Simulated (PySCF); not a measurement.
C$_{3}$H$_{3}$ (SMILES [CH]=C=C), doublet, at a GFN2-xTB geometry; PySCF with CASSCF(5,4)/cc-pVDZ.

A correct input:

The PySCF input:
```python
from pyscf import gto, scf, mcscf
import numpy

mol = gto.M(
    atom='''
C     0.00140388   -0.01899720    0.10918779
C     0.01684836   -0.22799011    1.31038999
C    -0.01571971    0.21271738   -1.22260886
H     0.03012627   -0.40766541    2.34308704
H     0.89984787    0.24626573   -1.78481618
H    -0.94516933    0.36701923   -1.74008438
''',
    basis='cc-pvdz',
    spin=1,
    verbose=4,
)

mf = scf.ROHF(mol)
mf.kernel()
mc = mcscf.CASSCF(mf, 4, 5)
mc.fix_spin_(ss=0.75)
mc.kernel()
occ = numpy.linalg.eigvalsh(mc.fcisolver.make_rdm1(mc.ci, mc.ncas, mc.nelecas))[::-1]
ss = mc.fcisolver.spin_square(mc.ci, mc.ncas, mc.nelecas)[0]
print('natural occupations', occ.round(4), ' <S^2>', round(ss, 4))
```

It converges to -115.27057 Eh.

Edit:
```diff
 mf.kernel()
-mc = mcscf.CASSCF(mf, 4, 5)
+mc = mcscf.CASSCF(mf, 58, 5)
 mc.fix_spin_(ss=0.75)
```

**Question.** What does the program do after this edit?

**Answer.** The active space reaches past the basis. The run stops with an error: `AssertionError`.

Edit:
```diff
 mc.fix_spin_(ss=0.75)
+mc.max_cycle_macro = 1
 mc.kernel()
```

**Question.** What happens when this is run?

**Answer.** max_cycle_macro is too small. The run doesn't converge: `1-step CASSCF not converged,   1 macro ( 21 JK   4 micro) steps`.
